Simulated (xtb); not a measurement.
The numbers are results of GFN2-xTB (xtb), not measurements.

```
xtb start.xyz --ohess tight --gfn 2 --chrg 0 --uhf 0 --iterations 400

# start.xyz
8

B      1.981035    -0.088081    -0.281434
B      0.265572    -0.251725    -0.170681
C     -1.148616    -0.490953    -0.032011
O     -2.126781     0.426812    -0.427939
H      2.414763    -0.030734    -1.398056
H      2.442014     0.603884     0.557888
H     -1.521411    -1.416792     0.396281
H     -2.306576     1.247589     0.139929
```

Output:

```
[...]
         8        2.0000           -0.4044528             -11.0057
         9        2.0000           -0.3846467             -10.4668
        10        2.0000           -0.3445738              -9.3763 (HOMO)
        11                         -0.2488688              -6.7721 (LUMO)
        12                         -0.2307787              -6.2798
        13                         -0.0904264              -2.4606
        14                          0.0901853               2.4541
        15                          0.1404856               3.8228
       ...                                ...                  ...
        20                          0.9228215              25.1112
      -------------------------------------------------------------
                  HL-Gap            0.0957050 Eh            2.6043 eV
             Fermi-level           -0.2967213 Eh           -8.0742 eV


         :::::::::::::::::::::::::::::::::::::::::::::::::::::
         ::                     SUMMARY                     ::
         :::::::::::::::::::::::::::::::::::::::::::::::::::::
         :: total energy             -10.615498363995 Eh    ::
         :: gradient norm              0.000541632586 Eh/a0 ::
         :: HOMO-LUMO gap              2.604266930512 eV    ::
         ::.................................................::
         :: SCC energy               -10.733552358278 Eh    ::
         :: -> isotropic ES            0.046110733856 Eh    ::
         :: -> anisotropic ES          0.005667274030 Eh    ::
         :: -> anisotropic XC         -0.003656561656 Eh    ::
         :: -> dispersion             -0.002891368007 Eh    ::
         :: repulsion energy           0.118053994283 Eh    ::
         :: add. restraining           0.000000000000 Eh    ::
         :: total charge               0.000000000000 e     ::
         :::::::::::::::::::::::::::::::::::::::::::::::::::::

           -------------------------------------------------
          |                Numerical Hessian                |
           -------------------------------------------------
step length          :   0.00500
SCC accuracy         :   0.30000
Hessian scale factor :   1.00000
frozen atoms in %    :   0.00000    0
RMS gradient         :   0.00054
estimated CPU  time      0.00 min
estimated wall time      0.00 min

writing file <hessian>.

 projected vibrational frequencies (cm⁻¹)
eigval :       -0.00    -0.00    -0.00    -0.00     0.00     0.00
eigval :      120.81   178.81   309.81   353.84   415.61   622.77
eigval :      742.51   761.32   766.46  1124.74  1165.14  1195.53
eigval :     1264.27  1626.61  2576.57  2590.87  2920.82  3558.19
           -------------------------------------------------
          |                Property Printout                |
           -------------------------------------------------

    * Orbital Energies and Occupations

         #    Occupation            Energy/Eh            Energy/eV
      -------------------------------------------------------------
         1        2.0000           -0.6963998             -18.9500
         2        2.0000           -0.6083590             -16.5543
         3        2.0000           -0.5649090             -15.3720
         4        2.0000           -0.5044039             -13.7255
         5        2.0000           -0.4972020             -13.5296
         6        2.0000           -0.4723309             -12.8528
         7        2.0000           -0.4410995             -12.0029
         8        2.0000           -0.4044533             -11.0057
         9        2.0000           -0.3846471             -10.4668
        10        2.0000           -0.3445739              -9.3763 (HOMO)
        11                         -0.2488690              -6.7721 (LUMO)
        12                         -0.2307792              -6.2798
        13                         -0.0904268              -2.4606
        14                          0.0901855               2.4541
        15                          0.1404859               3.8228
        16                          0.2949533               8.0261
        17                          0.3696289              10.0581
        18                          0.4073796              11.0854
        19                          0.4155434              11.3075
        20                          0.9228211              25.1112
      -------------------------------------------------------------
                  HL-Gap            0.0957049 Eh            2.6043 eV
             Fermi-level           -0.2967214 Eh           -8.0742 eV

     #   Z          covCN         q      C6AA      α(0)
     1   5 B        2.849     0.123    19.389     7.352
     2   5 B        1.883     0.131    39.958    13.310
     3   6 C        2.684    -0.003    28.084     8.672
     4   8 O        1.658    -0.388    20.625     6.131
     5   1 H        0.937    -0.084     5.019     3.503
     6   1 H        0.937    -0.089     5.176     3.557
     7   1 H        0.924     0.020     2.735     2.586
     8   1 H        0.805     0.290     0.750     1.361

 Mol. C6AA /au·bohr⁶  :        750.999712
 Mol. C8AA /au·bohr⁸  :      19606.986617
 Mol. α(0) /au        :         46.472165

Wiberg/Mayer (AO) data.
largest (>0.10) Wiberg bond orders for each atom

 ---------------------------------------------------------------------------
     #   Z sym  total        # sym  WBO       # sym  WBO       # sym  WBO
 ---------------------------------------------------------------------------
     1   5 B    3.330 --     2 B    1.238     5 H    0.944     6 H    0.941
                             3 C    0.149
     2   5 B    3.200 --     3 C    1.721     1 B    1.238
     3   6 C    3.884 --     2 B    1.721     4 O    1.070     7 H    0.941
                             1 B    0.149
     4   8 O    2.134 --     3 C    1.070     8 H    0.902
     5   1 H    0.993 --     1 B    0.944
     6   1 H    0.992 --     1 B    0.941
     7   1 H    1.000 --     3 C    0.941
     8   1 H    0.916 --     4 O    0.902
 ---------------------------------------------------------------------------

Topologies differ in total number of bonds
Writing topology from bond orders to xtbtopo.mol

molecular dipole:
                 x           y           z       tot (Debye)
 q only:       -0.393      -0.149       0.429
   full:       -0.715      -0.223       0.675       2.564
molecular quadrupole (traceless):
                xx          xy          yy          xz          yz          zz
 q only:        1.075       0.792      -0.052      -1.845       0.784      -1.023
  q+dip:        5.311       1.180      -2.756      -4.348       0.398      -2.555
   full:        2.628       1.267      -0.984      -3.391       0.791      -1.645

           -------------------------------------------------
          |                Geometry Summary                 |
           -------------------------------------------------

      molecular mass/u    :       53.6639599
   center of mass at/Å    :       -0.3867627       0.1078263      -0.2902520
  moments of inertia/u·Å² :        0.8943711E+01   0.1407651E+03   0.1497083E+03
rotational constants/cm⁻¹ :        0.1884859E+01   0.1197572E+00   0.1126032E+00

 * 7 selected distances

     #   Z          #   Z                                           value/Å
     1   5 B        2   5 B                                       1.5569068 (max)
     2   5 B        3   6 C                                       1.4185466
     3   6 C        4   8 O                                       1.3735351
     1   5 B        5   1 H                                       1.1758255
     1   5 B        6   1 H                                       1.1770689
     3   6 C        7   1 H                                       1.0935604
     4   8 O        8   1 H                                       0.9618428 (min)

 * 6 distinct bonds (by element types)

   Z      Z             #   av. dist./Å        max./Å        min./Å
   1 H    5 B           2     1.1764472     1.1770689     1.1758255
   5 B    5 B           1     1.5569068     1.5569068     1.5569068
Molecule has the following symmetry elements: (sigma)
It seems to be the Cs point group
   1 H    6 C           1     1.0935604     1.0935604     1.0935604
   5 B    6 C           1     1.4185466     1.4185466     1.4185466
   1 H    8 O           1     0.9618428     0.9618428     0.9618428
   6 C    8 O           1     1.3735351     1.3735351     1.3735351

           -------------------------------------------------
          |               Frequency Printout                |
           -------------------------------------------------
 projected vibrational frequencies (cm⁻¹)
eigval :       -0.00    -0.00    -0.00    -0.00     0.00     0.00
eigval :      120.81   178.81   309.81   353.84   415.61   622.77
eigval :      742.51   761.32   766.46  1124.74  1165.14  1195.53
eigval :     1264.27  1626.61  2576.57  2590.87  2920.82  3558.19
 reduced masses (amu)
   1: 10.05   2: 10.79   3: 10.65   4:  7.48   5: 12.52   6: 13.26   7:  8.72   8:  7.41
   9:  2.73  10:  8.88  11:  4.15  12:  7.14  13:  5.08  14:  9.26  15:  4.07  16:  8.12
  17:  1.73  18:  6.45  19:  4.40  20: 10.87  21:  1.68  22:  1.89  23:  1.78  24:  1.88
 IR intensities (km·mol⁻¹)
   1:  1.79   2:  0.65   3:  0.22   4: 11.88   5:  4.10   6:  0.86   7:  0.79   8: 13.16
   9:130.02  10:  8.50  11:  3.15  12: 71.77  13:  7.81  14: 43.04  15: 88.47  16:318.68
  17: 40.75  18: 55.41  19: 74.18  20:168.21  21:170.67  22:148.00  23: 56.24  24: 39.33
 Raman intensities (Ä⁴*amu⁻¹)
   1:  0.00   2:  0.00   3:  0.00   4:  0.00   5:  0.00   6:  0.00   7:  0.00   8:  0.00
   9:  0.00  10:  0.00  11:  0.00  12:  0.00  13:  0.00  14:  0.00  15:  0.00  16:  0.00
  17:  0.00  18:  0.00  19:  0.00  20:  0.00  21:  0.00  22:  0.00  23:  0.00  24:  0.00
 output can be read by thermo (or use thermo option).
 writing <g98.out> molden fake output.
 recommended (thermochemical) frequency scaling factor: 1.0
           -------------------------------------------------
          |             Thermodynamic Functions             |
           -------------------------------------------------

cs  symmetry found (for desy threshold:  0.10E+00) used in thermo

          ...................................................
          :                      SETUP                      :
          :.................................................:
          :  # frequencies                          18      :
          :  # imaginary freq.                       0      :
          :  linear?                             false      :
          :  only rotor calc.                    false      :
          :  symmetry                               cs      :
          :  rotational number                       1      :
          :  scaling factor                  1.0000000      :
          :  rotor cutoff                   50.0000000 cm⁻¹ :
          :  imag. cutoff                  -20.0000000 cm⁻¹ :
          :.................................................:

    mode    ω/cm⁻¹     T·S(HO)/kcal·mol⁻¹    T·S(FR)/kcal·mol⁻¹   T·S(vib)
   ------------------------------------------------------------------------
       1    120.81    -0.92048 ( 97.15%)    -0.79478 (  2.85%)    -0.91690
       2    178.81    -0.69789 ( 99.39%)    -0.67876 (  0.61%)    -0.69778
   ------------------------------------------------------------------------

   temp. (K)  partition function   enthalpy   heat capacity  entropy
                                   cal/mol     cal/K/mol   cal/K/mol   J/K/mol
 298.15  VIB   8.22                 1787.311     12.498     10.170
         ROT  0.332E+05              888.752      2.981     23.667
         INT  0.273E+06             2676.063     15.479     33.837
         TR   0.380E+27             1481.254      4.968     37.846
         TOT                        4157.3172    20.4467    71.6824   299.9190

       T/K    H(0)-H(T)+PV         H(T)/Eh          T*S/Eh         G(T)/Eh
   ------------------------------------------------------------------------
    298.15    0.662511E-02    0.574161E-01    0.340586E-01    0.233576E-01
   ------------------------------------------------------------------------

         :::::::::::::::::::::::::::::::::::::::::::::::::::::
         ::                  THERMODYNAMIC                  ::
         :::::::::::::::::::::::::::::::::::::::::::::::::::::
         :: total free energy         -10.592140813928 Eh   ::
         ::.................................................::
         :: total energy              -10.615498363974 Eh   ::
         :: zero point energy           0.050791041226 Eh   ::
         :: G(RRHO) w/o ZPVE           -0.027433491181 Eh   ::
         :: G(RRHO) contrib.            0.023357550046 Eh   ::
         :::::::::::::::::::::::::::::::::::::::::::::::::::::

optimized geometry written to: xtbopt.xyz

           -------------------------------------------------
          | TOTAL ENERGY              -10.615498363974 Eh   |
          | TOTAL ENTHALPY            -10.558082216044 Eh   |
          | TOTAL FREE ENERGY         -10.592140813928 Eh   |
          | GRADIENT NORM               0.000541963968 Eh/α |
          | HOMO-LUMO GAP               2.604263023032 eV   |
           -------------------------------------------------

------------------------------------------------------------------------
```

Cost: around 0.4 core-seconds (rough).
